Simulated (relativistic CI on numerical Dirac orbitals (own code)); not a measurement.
**Energy levels of No LXII**

These numbers are calculated, not measured: Dirac-Coulomb-Breit CI, orbitals from a KLI potential per configuration, QED by a radiative potential, unscaled Slater integrals (own radial code, finite nucleus).

CI space (outside the closed core [Ar] 3d10): 4s2 4p6 4d5, 4s2 4p6 4d4 4f, 4s2 4p5 4d6, 4s2 4p5 4d5 4f, 4s 4p6 4d6, 4s 4p6 4d5 4f, 4s2 4p6 4d3 4f 5s, 4s2 4p6 4d4 5s, 4s2 4p6 4d4 5p, 4s2 4p6 4d4 5d, 4s2 4p5 4d5 5s, 4s2 4p6 4d4 5f, 4p6 4d6 4f, 4s2 4p6 4d3 5s 5p, 4s2 4p6 4d4 5g, 4s 4p6 4d4 4f 5s, 4s2 4p6 4d4 6s, 4p6 4d7, 4p5 4d8, 4p5 4d7 4f, 4s2 4p6 4d3 5s2, 4s2 4p6 4d2 4f 5s2, 4s2 4p5 4d3 4f 5s2, 4s 4p6 4d3 4f 5s2. Double excitations out of closed p, d and f shells are left out; levels of such configurations are missing from the list, as are those of other unlisted configurations, and high levels can miss mixing partners. These lack a partner that the ground configuration has and come out too high: 4s2 4p5 4d5 5s.

The lowest level is 4s2 4p6 4d5 2D_5/2, with 28 % of that term; Hund's rules for 4s2 4p6 4d5 give 6S with J = 5/2, of which the calculation keeps J, while another term leads.

```tsv
No.	Configuration	Term	J	E (cm⁻¹)	%	Landé g	Lifetime (s)
1	4s2 4p6 4d5	2D	5/2	0	28	1.225	
2	4s2 4p6 4d5	6S	5/2	713139	29	1.316	9.55e-08
3	4s2 4p6 4d5	4G	7/2	771020	29	1.168	2.19e-07
4	4s2 4p6 4d5	2H	11/2	778768	47	1.088	
5	4s2 4p6 4d5	4D	3/2	783259	37	1.113	1.07e-07
6	4s2 4p6 4d5	2G	9/2	808389	37	1.126	1.40e-04
7	4s2 4p6 4d5	2D	5/2	832434	41	1.119	8.18e-06
8	4s2 4p6 4d5	2F	7/2	850704	40	1.054	5.13e-06
9	4s2 4p6 4d5	2S	1/2	859021	37	1.697	3.32e-05
10	4s2 4p6 4d5	2D	3/2	959662	67	0.806	1.56e-06
11	4s2 4p6 4d5	6S	5/2	1478473	40	1.344	5.21e-08
12	4s2 4p6 4d5	4D	7/2	1525858	52	1.207	8.84e-08
13	4s2 4p6 4d5	4G	11/2	1528235	51	1.093	1.32e-07
14	4s2 4p6 4d5	4G	9/2	1538733	65	1.141	1.32e-07
15	4s2 4p6 4d5	2I	13/2	1556646	99	1.067	6.82e-07
16	4s2 4p6 4d5	4D	1/2	1565705	79	0.405	7.02e-08
17	4s2 4p6 4d5	2F	5/2	1578800	42	1.016	9.72e-08
18	4s2 4p6 4d5	4P	3/2	1580011	54	1.156	5.61e-08
19	4s2 4p6 4d5	2H	9/2	1611242	52	1.101	9.00e-08
20	4s2 4p6 4d5	2G	7/2	1619932	61	0.982	2.77e-07
21	4s2 4p6 4d5	2D	3/2	1629932	81	0.866	2.13e-07
22	4s2 4p6 4d5	4F	5/2	1633961	66	1.051	8.08e-08
23	4s2 4p6 4d5	4P	1/2	1669518	51	1.736	1.19e-07
24	4s2 4p6 4d5	2G	7/2	1670999	49	1.026	1.71e-07
25	4s2 4p6 4d5	2G	9/2	1713451	81	1.101	3.21e-07
26	4s2 4p6 4d5	2P	3/2	1789743	74	1.177	3.10e-07
27	4s2 4p6 4d5	2D	5/2	1818942	83	1.176	2.00e-07
28	4s2 4p6 4d5	4P	5/2	2309117	32	1.266	3.69e-08
29	4s2 4p6 4d5	2F	7/2	2359813	28	1.179	5.30e-08
30	4s2 4p6 4d5	2H	11/2	2368286	52	1.075	7.00e-08
```

Energies count from the lowest computed level; lifetimes are radiative, by E1, M1, E2, M2, E3 decay to levels of this space only; some are left blank where a channel outside the calculation adds to the decay or the decay crosses a small, uncertain gap.

The mean weight of the leading LS term, summed over parents, in these 30 levels is 53 %, and that of the leading jj configuration (from the same eigenvectors) 99 %, so jj coupling describes them better and the LS labels are nominal.

At this charge energies of transitions that change n are usually good to better than 1 %, and those within a shell (Δn = 0) to a few per cent.

LS names give the leading component of a level, which can be under half, so a name can repeat, a term be missing and a line seem to break the LS rules.

The calculation behind this needed 12 s on one thread of AMD EPYC 7R43 (Zen 3). The host was shared with other jobs, which can slow a run.
